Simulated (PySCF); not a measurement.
# Telling isomers of C$_{7}$H$_{8}$O$_{2}$Si apart by NMR

PySCF 2.14 calculation with shieldings: GIAO PBE0/pcSseg-1 and GFN2-xTB structure; relativity neglected, gas phase, rapidly exchanging positions averaged, one conformer.

δ = σ(ref) − σ, references computed at the same level: TMS for ¹H (31.72 ppm) and ¹³C (186.93 ppm). Where no couplings were computed, multiplicities follow the n + 1 count of equivalent neighbours, and m marks all less simple cases (inequivalent or close neighbours, rings, F or P nearby). Acid and N–H amide carbonyl carbons lie up to 10 ppm further downfield in solution (hydrogen bonding). Shifts are as computed. Against solution values, carbons near 30 ppm lie about +3 ppm off and those near 130 ppm about +5 ppm. Of 1309 compounds with measured shifts, 239 miss one by over three times the rms of a fit or turn the order of signals round; such compounds aren't used in these exercises. OH and NH positions are gas-phase values without hydrogen bonding to other molecules.

(1) Tabulate the signals of `CCO[SiH2]C#CC#CC=O`, `O=COC1=C[C@@]2([SiH3])C=C[C@@H]12`, `C=C=C(C#C[SiH2]C)C(=O)O`, `CC#C[Si@@H](O)c1ccoc1`, `C=CC(=O)C1=CC(=O)[SiH2]C1` and their relative energies.

(2) What is the quickest way to tell CCO[SiH2]C#CC#CC=O from C=CC(=O)C1=CC(=O)[SiH2]C1?

(3) What is the quickest way to tell O=COC1=C[C@@]2([SiH3])C=C[C@@H]12 from C=C=C(C#C[SiH2]C)C(=O)O?

(4) What is the quickest way to tell O=COC1=C[C@@]2([SiH3])C=C[C@@H]12 from C=CC(=O)C1=CC(=O)[SiH2]C1?

## Answers

(1) 
```json
{"SMILES": "CCO[SiH2]C#CC#CC=O", "carbon types": "4×C 1×CH 1×CH2 1×CH3", "δC": "180.9, 105.7, 96.4, 88.9, 77.2, 62.9, 20.4", "δH": "9.55 (s, 1H), 5.08 (s, 2H), 4.01 (q, 2H), 1.38 (t, 3H)", "E rel. (kcal/mol)": "55.4"}
{"SMILES": "O=COC1=C[C@@]2([SiH3])C=C[C@@H]12", "carbon types": "2×C 5×CH", "δC": "162.2, 161.2, 159.4, 148.6, 134.4, 57.5, 43.1", "δH": "8.14 (s, 1H), 7.08 (m, 1H), 6.95 (m, 1H), 6.51 (s, 1H), 4.16 (s, 3H), 4.03 (m, 1H)", "E rel. (kcal/mol)": "62.1"}
{"SMILES": "C=C=C(C#C[SiH2]C)C(=O)O", "carbon types": "5×C 1×CH2 1×CH3", "δC": "239.7, 169.5, 105.9, 103.5, 91.2, 85.8, -5.1", "δH": "6.27 (br s, 1H), 5.70 (s, 2H), 4.56 (q, 2H), 0.36 (t, 3H)", "E rel. (kcal/mol)": "43.3"}
{"SMILES": "CC#C[Si@@H](O)c1ccoc1", "carbon types": "3×C 3×CH 1×CH3", "δC": "154.2, 147.5, 120.4, 119.9, 111.0, 88.1, 5.8", "δH": "7.72 (m, 1H), 7.60 (m, 1H), 6.74 (m, 1H), 5.66 (s, 1H), 2.11 (s, 3H), 1.45 (br s, 1H)", "E rel. (kcal/mol)": "0.0"}
{"SMILES": "C=CC(=O)C1=CC(=O)[SiH2]C1", "carbon types": "3×C 2×CH 2×CH2", "δC": "241.2, 198.2, 180.3, 146.8, 142.8, 139.9, 12.8", "δH": "7.23 (m, 1H), 7.01 (m, 1H), 6.59 (s, 1H), 6.38 (m, 1H), 4.18 (m, 2H), 2.31 (m, 2H)", "E rel. (kcal/mol)": "18.9"}
```

Energies are electronic energies at PBE0/pcSseg-1 on these geometries, without zero-point or thermal terms, each for the one conformer computed, which needn't be the lowest.

(2) Both give the same number of carbon signals, but DEPT or the intensities differ. The first has an alkyne carbon (C) at 105.7 ppm, the second a carbonyl carbon (C) at 241.2 ppm. Their most deshielded carbons lie at 180.9 and 241.2 ppm. In the proton spectra the most deshielded non-exchanging signals are 9.55 (s, 1H) and 7.23 (m, 1H).

(3) Both give the same number of carbon signals, but DEPT or the intensities differ. The first has an ester carbonyl carbon (CH) at 162.2 ppm, the second a central carbon of an allene (C) at 239.7 ppm. In the proton spectra the most deshielded non-exchanging signals are 8.14 (s, 1H) and 5.70 (s, 2H).

(4) Both give the same number of carbon signals, but DEPT or the intensities differ. The first has an allylic sp3 CH at 57.5 ppm, the second a carbonyl carbon (C) at 241.2 ppm. Their most deshielded carbons lie at 162.2 and 241.2 ppm. In the proton spectra the most deshielded non-exchanging signals are 8.14 (s, 1H) and 7.23 (m, 1H).

Run times: 5 timed runs behind this (PBE0/pcSseg-1 NMR shielding; inputs of 18 atoms) took 48 s to 1.7 min of wall time each (median 85 s), on one thread of various Arm Neoverse and Intel Xeon processors. The hosts were shared with other jobs.
